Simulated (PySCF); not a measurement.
Family: icosahedral heteroboranes. Isolated molecules, 0 K electronic values unless said otherwise. Each species was relaxed from one start; no search for lower structures was made at this level. In the def2 sets, heavy atoms carry core potentials.

The S1 excitation (TDA) from two functionals at the same geometries (PBE0-D3(BJ)/def2-SVP), both in PySCF: PBE-D3(BJ)/def2-SVPD and ωB97X-D3(BJ)/def2-SVPD. Excitations are Tamm–Dancoff values on a coarser integration grid.

| species | PBE-D3(BJ)/def2-SVPD (eV) |
|---|---|
| NB11H12 | 6.28 |
| TeB11H11 | 4.41 |
| ortho-As2B10H10 | 4.79 |
| ortho-P2B10H10 | 4.86 |

Question: What does ωB97X-D3(BJ)/def2-SVPD give for each?

Answer: 
- NB11H12: 7.53
- TeB11H11: 5.81
- ortho-As2B10H10: 5.96
- ortho-P2B10H10: 5.99
Over these rows, drawn at random from the members with no instability flagged (it was tested for open shells, ions and some series alone), PBE minus ωB97X-D3(BJ): mean -1.24 eV, from -1.40 eV to -1.13 eV.
